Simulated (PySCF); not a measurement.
These 2 structures share the formula C6H14O2Si. Method: PBE0-D3(BJ)/def2-SVP geometry optimisation, gas phase (PySCF 2.14.0). One conformer each; no zero-point energy, no entropy. No frequencies were run at this level. Point groups hold within 0.08 Å.

Task: Rank from lowest to highest electronic energy at this level (kcal/mol).
A. `[CH3:1][O:2][SiH:3]([O:4][CH3:5])[CH:6]1[CH2:7][CH2:8][CH2:9]1` with C1–O2–Si3–O4 -54°, O2–Si3–O4–C5 172°, O2–Si3–C6–C7 -46°, Si3–C6–C7–C8 138°, C6–C7–C8–C9 -18°, C7–C8–C9–C6 18°, Si3–C6–C9–C8 -140°
B. `[CH3:1][C@@H:2]1[CH2:3][CH2:4][CH2:5][C@@H:6]1[SiH:7]([OH:8])[OH:9]` with C5–C6–Si7–O8 -69°, C6–Si7–O8–H 164°, C6–Si7–O9–H 104°, C1–C2–C3–C4 -154°, C2–C3–C4–C5 2°, C3–C4–C5–C6 24°, C4–C5–C6–Si7 86°

Result: B (0.0), A (43.1).

As drawn, the lower has an O–H bond, which the higher lacks; the higher has a four-membered ring, which the lower lacks.

| SMILES | E (Eh) | E rel (kcal/mol) | dipole (D) | point group | A, B, C (MHz) |
| --- | --- | --- | --- | --- | --- |
| C[C@@H]1CCC[C@@H]1[SiH](O)O | -676.18584 | 0.0 | 1.76 | C1 | 1877, 1137, 968.9 |
| CO[SiH](OC)C1CCC1 | -676.11721 | 43.1 | 1.09 | C1 | 1763, 985.6, 732.6 |

Task: How do the relative energies change in single points at PBE0/pcSseg-1 (no added dispersion term) on the same geometries?

Result: 
| SMILES | PBE0-D3(BJ)/def2-SVP (kcal/mol) | PBE0/pcSseg-1 (kcal/mol) | shift |
| --- | --- | --- | --- |
| C[C@@H]1CCC[C@@H]1[SiH](O)O | 0.0 | 0.0 | 0.0 |
| CO[SiH](OC)C1CCC1 | 43.1 | 41.5 | -1.6 |

Each column counts from its own lowest isomer. The order is unchanged; the largest shift is 1.6 kcal/mol.

Wall times with 23 atoms in the input: PBE0/pcSseg-1 NMR shielding (2 runs), 57 to 58 s each; PBE0-D3(BJ)/def2-SVP geometry optimisation (2 runs), 4.7 to 7 min each. They ran on one thread of Arm Neoverse V1 (where recorded). Each time covers all that its run computed. Some hosts were shared with other jobs, which can slow a run.
